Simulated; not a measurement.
## Ligand exchange: SiH(CH3)2Br + CHBrI2 → SiH(CH3)2I + CHBr2I

Species: SiH(CH3)2Br, singlet; CHBrI2 (bromodiiodomethane) `BrC(I)I`, singlet; SiH(CH3)2I, singlet; CHBr2I (dibromoiodomethane) `BrC(Br)I`, singlet. The partners trade Br for I: Si–Br and C–I bonds give way to Si–I and C–Br.

Shapes, held fixed at every level: PBE0-D4/def2-TZVP. Programs: an electronic-structure code. The zero-point and thermal change to 298 K, harmonic and unscaled (PBE0-D4/def2-TZVP), is +0.3 kJ/mol.

```json
{"level": "HF/def2-TZVPP", "kind": "Hartree–Fock", "ΔH(298 K) (kJ/mol)": "+19.2", "less CCSD(T)/def2-TZVPP": "-1.1", "core time (sum over the molecules)": "–"}
{"level": "B3LYP-D4/def2-TZVPP", "kind": "global hybrid", "ΔH(298 K) (kJ/mol)": "+19.8", "less CCSD(T)/def2-TZVPP": "-0.5", "core time (sum over the molecules)": "81 s"}
{"level": "wB97M-V/def2-TZVPP", "kind": "range-separated hybrid", "ΔH(298 K) (kJ/mol)": "+19.2", "less CCSD(T)/def2-TZVPP": "-1.1", "core time (sum over the molecules)": "3.1 min"}
{"level": "B2PLYP/def2-TZVPP", "kind": "double hybrid", "ΔH(298 K) (kJ/mol)": "+20.4", "less CCSD(T)/def2-TZVPP": "+0.1", "core time (sum over the molecules)": "98 s"}
{"level": "CCSD(T)/def2-SVP", "kind": "coupled cluster or CI", "ΔH(298 K) (kJ/mol)": "+17.3", "less CCSD(T)/def2-TZVPP": "-3.0", "core time (sum over the molecules)": "1.9 min"}
{"level": "CCSD/def2-TZVPP", "kind": "coupled cluster or CI", "ΔH(298 K) (kJ/mol)": "+20.1", "less CCSD(T)/def2-TZVPP": "-0.2", "core time (sum over the molecules)": "–"}
{"level": "CCSD(T)/def2-TZVPP", "kind": "coupled cluster or CI", "ΔH(298 K) (kJ/mol)": "+20.3", "less CCSD(T)/def2-TZVPP": "0.0", "core time (sum over the molecules)": "38 min"}
```

The highest level, CCSD(T)/def2-TZVPP, gives ΔH(298 K) = +20.3 kJ/mol; the levels span +17.3 to +20.4. The column of differences is taken from that level and isn't an error. No measured value is set beside it here. For atoms past krypton def2 sets carry core potentials with scalar relativity. Relativity is left out for Br unless named. Correlated rows may include outer-core shells of Br, I, which these sets cover unevenly. Core time is wall time times threads, on shared x86 and Arm servers, and rough.

Run times: 24 timed runs behind this (inputs of 5 to 11 atoms) took 3.6 s to 4.8 min of wall time each (median 10 s), on 4 threads of Arm Neoverse V2 or Intel Xeon at 2.6 GHz (where recorded). Among them: B3LYP-D4/def2-TZVPP single point (4 runs), 3.8 to 7.5 s each; CCSD(T)/def2-SVP single point (4 runs), 3.6 to 14 s each; wB97M-V/def2-TZVPP single point (4 runs), 8.5 to 19 s each; PBE0-D4/def2-TZVP vibrational analysis (4 runs), 51 s to 2.9 min each; CCSD(T)/def2-TZVPP single point (4 runs), 37 s to 4.8 min each. Each time covers all that its run computed. Some hosts were shared, and the program was a development build.
